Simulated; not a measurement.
C2H10O2W (SMILES C[O][WH4][O]C) moved off its minimum; all values from the program, cores frozen in correlated methods. Elements past Kr take the def2 small-core potentials, without spin–orbit coupling.
(charge 0, multiplicity 1)
```xyz
15

W      0.1607     0.0718     0.0926
O     -1.6794     0.5231    -0.4377
C     -2.9094     1.0351    -0.0651
H     -2.9319     1.0658     1.1878
H     -3.1258     1.7768    -0.5689
H     -3.6349     0.4192    -0.3821
O      1.4091    -0.7431    -1.0408
C      2.7244    -1.0858    -1.0671
H      3.3501    -0.3778    -1.7684
H      3.2437    -1.1731    -0.0582
H      2.7030    -2.1374    -1.4147
H     -0.3979    -1.3682     1.1407
H     -0.4308     0.3146     1.7904
H      1.1754    -0.2852     1.5401
H      0.6272     1.4064     0.9090
```

Forces at r2SCAN/def2-TZVPP (eV/Å):

| atom | Fx | Fy | Fz |
|---|---|---|---|
| W1 | -4.484 | -2.764 | 3.548 |
| O2 | 3.358 | -0.267 | -0.097 |
| C3 | 3.558 | -5.894 | 8.783 |
| H4 | -0.301 | 0.553 | -3.442 |
| H5 | -1.404 | 8.476 | -4.125 |
| H6 | -2.732 | -3.140 | -0.660 |
| O7 | -0.781 | 1.831 | 0.807 |
| C8 | 2.891 | -1.247 | -0.539 |
| H9 | -1.182 | -1.433 | 1.201 |
| H10 | -0.835 | 0.677 | -0.931 |
| H11 | 0.761 | 0.415 | -0.461 |
| H12 | 0.644 | 1.534 | -1.327 |
| H13 | 0.170 | 0.111 | -1.391 |
| H14 | -0.166 | 0.209 | -1.566 |
| H15 | 0.502 | 0.939 | 0.200 |

**Question.** Give the forces (eV/Å), the total energy and the dipole at CCSD(T)/def2-TZVPPD.

**Answer.** 
| atom | Fx | Fy | Fz |
|---|---|---|---|
| W1 | -4.615 | -2.657 | 3.320 |
| O2 | 3.550 | -0.381 | -0.183 |
| C3 | 3.218 | -5.823 | 8.831 |
| H4 | -0.267 | 0.553 | -3.459 |
| H5 | -1.384 | 8.561 | -4.115 |
| H6 | -2.723 | -3.171 | -0.635 |
| O7 | -0.963 | 1.817 | 0.659 |
| C8 | 3.298 | -1.372 | -0.585 |
| H9 | -1.216 | -1.451 | 1.239 |
| H10 | -0.860 | 0.693 | -0.936 |
| H11 | 0.761 | 0.440 | -0.448 |
| H12 | 0.621 | 1.457 | -1.221 |
| H13 | 0.208 | 0.083 | -1.319 |
| H14 | -0.175 | 0.206 | -1.454 |
| H15 | 0.546 | 1.044 | 0.305 |
Energy -298.8545 hartree, dipole 2.24 D.
